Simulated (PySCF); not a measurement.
## Finite-field polarisability of F⁺ (fluorine, charge +1)

[He] 2s2 2p4, high-spin 3P determinant. All numbers are calculated (PySCF 2.14, no relativity, point nucleus, in dyall-acv3z (15s9p4d2f, 76 functions)). Frozen: 1s2. Energy changes in a uniform field (μhartree):

| axis | F (au) | HF | MP2 | CCSD | CCSD(T) |
| --- | --- | --- | --- | --- | --- |
| x | 0.011 | -107.994 | -109.908 | -109.812 | -110.113 |
| x | 0.022 | -432.013 | -439.682 | -439.296 | -440.503 |
| y | 0.011 | -94.390 | -98.688 | -99.252 | -99.710 |
| y | 0.022 | -377.677 | -394.892 | -397.153 | -398.988 |

By symmetry the remaining axis equals x.

(1) Derive α along x at CCSD(T) from the two fields.

(2) And the mean polarisability at each level?

Results:

(1) With ΔE = −αF²/2 − γF⁴/24, α = −(16 ΔE(F) − ΔE(2F))/(6F²) = 1.820 bohr³.

(2) The components xx, yy, zz at CCSD(T) are 1.820, 1.648, 1.820, the third axis being equal by symmetry to one of the two computed. Means: HF 1.710, MP2 1.755, CCSD 1.757, CCSD(T) 1.763 bohr³.
